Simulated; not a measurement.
Program: an electronic-structure code.

The input (input.yaml):

```yaml
crystal:
  lattice:
    - [5.9, 0.0, 0.0]
    - [-4.425, 7.664325, 0.0]
    - [0.0, 0.0, 4.6846]
  atoms:
    - { symbol: Ti, position: [0.00035099, 0.00083325, 0.00449247] }
    - { symbol: Ti, position: [0.16432901, 0.22032746, 0.50086422] }
    - { symbol: Ti, position: [0.00299807, 0.33099593, 0.00117327] }
    - { symbol: Ti, position: [0.17572323, 0.55890447, 0.49993635] }
    - { symbol: Ti, position: [0.00246185, 0.67044378, -0.00113572] }
    - { symbol: Ti, position: [0.16821289, 0.89049987, 0.49931015] }
    - { symbol: Ti, position: [0.49804309, -0.0011552, 0.00191578] }
    - { symbol: Ti, position: [0.66314235, 0.21819923, 0.50178457] }
    - { symbol: Ti, position: [0.49168028, 0.3307004, 0.00087512] }
    - { symbol: Ti, position: [0.66294711, 0.5583159, 0.50043551] }
    - { symbol: Ti, position: [0.50177369, 0.66910167, 0.00071672] }
    - { symbol: Ti, position: [0.665489, 0.88840682, 0.49705601] }
    - { symbol: H, position: [0.83195393, 0.44517032, 0.75188695] }
basis:
  ecutwfc: 420.0
kpoints:
  mp_grid: { grid: [4, 3, 5] }
hamiltonian:
  xc: pbesol
scf:
  occupations: { method: gaussian, width: 0.1 }
  lower_state_search: "off"
  max_iter: 78
neb:
  images: 3
  f_tol: 0.4
  max_iterations: 8
  order_check: false
  final_atoms:
    - { symbol: H, position: [0.83469131, 0.44309943, 0.25097935] }
    - { symbol: Ti, position: [0.6663674, 0.88784174, 0.5041118] }
    - { symbol: Ti, position: [0.50237301, 0.6683837, 0.00063766] }
    - { symbol: Ti, position: [0.66331542, 0.55780003, 0.50122532] }
    - { symbol: Ti, position: [0.49128828, 0.3298675, -0.00016795] }
    - { symbol: Ti, position: [0.66422358, 0.21825424, 0.49851898] }
    - { symbol: Ti, position: [0.4984385, -0.00187732, -0.00116219] }
    - { symbol: Ti, position: [0.16862797, 0.88979294, 0.50147573] }
    - { symbol: Ti, position: [0.00352184, 0.67052325, 0.00144948] }
    - { symbol: Ti, position: [0.17529233, 0.55808387, 0.50075077] }
    - { symbol: Ti, position: [0.0034977, 0.33044036, 0.00043934] }
    - { symbol: Ti, position: [0.16497334, 0.21959, 0.50052907] }
    - { symbol: Ti, position: [0.00124726, 0.00027314, -0.00334669] }
```

Command:

```bash
$ dft run input.yaml --threads 4 --pin off --max-ram 10240MiB --backend cpu --events-out ev --progress --plain --runs-dir out
```

**Question.** Does this input run?

**Answer.** The input was rejected before any iteration.

```
Error: 2 input errors — fix all and re-run
  1. invalid value for `neb.final_atoms`: atom 0 is H but atom 0 of crystal.atoms is Ti — the final endpoint must list the same atoms in the same order
  2. invalid value for `neb.final_atoms`: atom 12 is Ti but atom 12 of crystal.atoms is H — the final endpoint must list the same atoms in the same order
```

Time and hardware: the PBEsol path search behind this (13 atoms in its input) lasted 0.02 s of wall time on 4 threads of Intel Xeon Platinum 8375C (Ice Lake). The host was shared, so the time is rough. The program was a development build.
